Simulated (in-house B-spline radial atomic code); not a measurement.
Inner levels of tennessine as electrons are removed. A shift is the extra binding of the orbital against the neutral atom ([Rn] 5f14 6d10 7s2 7p5). Computed with a B-spline radial code for spherical atoms: non-relativistic Hartree-Fock, average of the configuration, point nuclei.

For ions that NIST doesn't list, the configuration is carried over from the isoelectronic series.

This level leaves out relativity, spin-orbit splitting included, which matters for heavy ions.

```tsv
ion	configuration	shift of 6p (eV)	shift of 1s (eV)	shift of 3d (eV)	radius of 6p (bohr)	radius of 1s (bohr)	radius of 3d (bohr)	Σ<r²> (bohr²)	change of density at nucleus (bohr⁻³)
Ts17+	[Rn] 5f14	259.81	303.77	300.42	1.0217	0.012904	0.10614	22.961	77.95
Ts18+	[Rn] 5f13	285.62	343.7	341.28	1.0066	0.012904	0.10613	22.152	128.22
Ts19+	[Rn] 5f12	311.88	384.54	383.07	0.99229	0.012904	0.10613	21.378	179.79
Ts20+	[Rn] 5f11	?	?	?	?	?	?	?	?
Ts21+	[Rn] 5f10	365.71	468.97	469.39	0.96555	0.012904	0.10612	19.927	286.91
Ts22+	[Rn] 5f9	?	?	?	?	?	?	?	?
Ts23+	[Rn] 5f8	?	?	?	?	?	?	?	?
Ts24+	[Rn] 5f7	449.63	602.31	605.59	0.92958	0.012904	0.1061	17.956	457.48
Ts25+	[Rn] 5f6	478.42	648.52	652.75	0.91852	0.012904	0.10609	17.347	516.98
Ts26+	[Rn] 5f5	507.62	695.59	700.77	0.90788	0.012904	0.10608	16.759	577.79
```

Fill in the row of Ts20+.

shift of 6p (eV): 338.58; shift of 1s (eV): 426.3; shift of 3d (eV): 425.77; radius of 6p (bohr): 0.97861; radius of 1s (bohr): 0.012904; radius of 3d (bohr): 0.10612; Σ<r²> (bohr²): 20.637; change of density at nucleus (bohr⁻³): 232.7.

Fill in the row of Ts22+.

shift of 6p (eV): 393.27; shift of 1s (eV): 512.53; shift of 3d (eV): 513.9; radius of 6p (bohr): 0.95306; radius of 1s (bohr): 0.012904; radius of 3d (bohr): 0.10611; Σ<r²> (bohr²): 19.244; change of density at nucleus (bohr⁻³): 342.45.

Fill in the row of Ts23+.

shift of 6p (eV): 421.24; shift of 1s (eV): 556.98; shift of 3d (eV): 559.3; radius of 6p (bohr): 0.94108; radius of 1s (bohr): 0.012904; radius of 3d (bohr): 0.1061; Σ<r²> (bohr²): 18.588; change of density at nucleus (bohr⁻³): 399.31.

Run times: 11 timed runs behind this took 0.08 to 0.22 s of wall time each (median 0.13 s), on one thread (processor not recorded).
